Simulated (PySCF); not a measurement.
## Correlation energy of Ds⁹⁹⁺ (darmstadtium, charge +99)

[Ne] 3s1, 2S determinant. Computed with PySCF 2.14 in an even-tempered Gaussian basis (16 s from 44 bohr⁻², ratio 2.5; 13 p from 57 bohr⁻², ratio 2.5; 4 d from 200 bohr⁻², ratio 2.7; 4 f from 310 bohr⁻², ratio 2.7), with the spin-free X2C one-electron Hamiltonian (Gaussian nucleus). Frozen: 1s2; 9 electrons correlated; the 18 highest virtual orbitals of each spin left out.

| level | correlation energy (mhartree) |
| --- | --- |
| CCSD | -431.76 |
| (T) | -0.03 |
| CCSD(T) | -431.79 |

Diagnostics: T1 = 1.7e-05, D1 = 0.0001, largest double amplitude 0.001.

Task: Is a single reference adequate?

Result: Yes, within this model without spin-orbit coupling: T1 lies below 0.03 and no double amplitude reaches 0.07.

At this charge the one-electron X2C treatment keeps the bare 1/r₁₂, with no two-electron picture change or Breit term. The effect here is smaller than on the frozen 1s shell; and a scalar Hamiltonian misses the large spin-orbit splitting of the p shells, which matters for ns² → np² pairs.

The PySCF run behind this took 41 s of wall time on one thread of Arm Neoverse N1. The host was shared with other jobs. Work shared with other runs, such as the integrals, isn't counted.
